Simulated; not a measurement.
`CB(N)O` + H₂O → `CB(O)O` + NH₃  (formal hydrolysis of a B–N bond)

Isolated molecules relaxed with PBE0-D4/def2-TZVP; ΔE leaves out vibrations. CCSD(T)/CBS is frozen-core, at the limit of the def2 triple- and quadruple-zeta sets. Functionals use def2-TZVPP. B3LYP here is the variant with VWN-RPA as its local correlation; programs differ in this. Each species was taken in one conformer, which may not be the lowest.

`CB(N)O`:

Z-matrix (Å, degrees):
```
C
B 1 1.579
H 1 1.095 2 110.9
H 1 1.092 2 113.4 3 120.9
H 1 1.095 2 110.9 3 -118.2
N 2 1.404 1 122.1 3 -120.8
O 2 1.379 1 121.6 3 59.2
H 6 1.005 2 122.2 1 180.0
H 6 1.002 2 123.1 1 -0.0
H 7 0.957 2 112.7 1 0.0
```

H₂O:

Z-matrix (Å, degrees):
```
O
H 1 0.960
H 1 0.960 2 105.1
```

`CB(O)O`:

Z-matrix (Å, degrees):
```
C
B 1 1.566
H 1 1.091 2 111.9
H 1 1.096 2 109.3 3 118.3
H 1 1.091 2 112.0 3 -123.3
O 2 1.370 1 118.5 3 -29.5
O 2 1.370 1 118.5 3 151.5
H 6 0.960 2 115.6 1 -178.2
H 7 0.960 2 115.6 1 178.2
```

NH₃:

```xyz
4

N     0.069   -0.272    0.031
H     0.888    0.313   -0.076
H    -0.513   -0.120   -0.785
H    -0.444    0.079    0.830
```

| level | ΔE (kcal/mol) | difference from CCSD(T)/CBS |
| --- | --- | --- |
| PBE-D4 | -3.3 | -0.1 |
| r2SCANh-D4 | -3.8 | -0.6 |
| BHLYP-D4 | -3.8 | -0.6 |
| PBE | -3.6 | -0.4 |
| B3LYP | -4.3 | -1.1 |
| r2SCANh | -3.9 | -0.7 |
| HF/def2-SVP | -6.1 | -2.9 |
| SCS-MP2/def2-QZVPP | -3.3 | -0.1 |
| CCSD/cc-pV(T+d)Z | -4.7 | -1.5 |
| CCSD(T)/cc-pV(Q+d)Z | -3.8 | -0.6 |
| CCSD(T)/CBS | -3.2 | 0 |

Largest T1 diagnostic among the species: 0.012.

At CCSD(T), def2-SVP lies −2.7 kcal/mol from the extrapolated value and def2-TZVPP −0.6 kcal/mol. Leaving LDA and LC-ωPBE aside and taking each functional with its dispersion term where it has one, the values, not all of them listed here, spread over 2.3 kcal/mol, from B97M-V to revPBE-D4. LDA lies +1.0 kcal/mol from PBE without D4.

CCSD(T)/CBS has its own doubt, a few kJ/mol and more with outer-core shells, so smaller differences from it don't rank the levels.

Wall times of runs on species here (3 to 10 atoms): revPBE-D4/def2-TZVPP single point (4 runs), 0.2 to 2.3 s each on 2 threads; CCSD(T)/def2-SVP single point (4 runs), 0.15 to 4.1 s each on 2 threads; CCSD(T)/cc-pV(T+d)Z single point (4 runs), 0.3 to 16 s each on 2 threads, plus one NVIDIA H100 GPU for 2 of the runs; PBE0-D4/def2-TZVP vibrational analysis (4 runs), 0.8 s to 3.3 min each on 2 threads. The processor was AMD EPYC 7R13 (where recorded). Some hosts and some GPUs were shared, so the times are rough. The program was a development build.
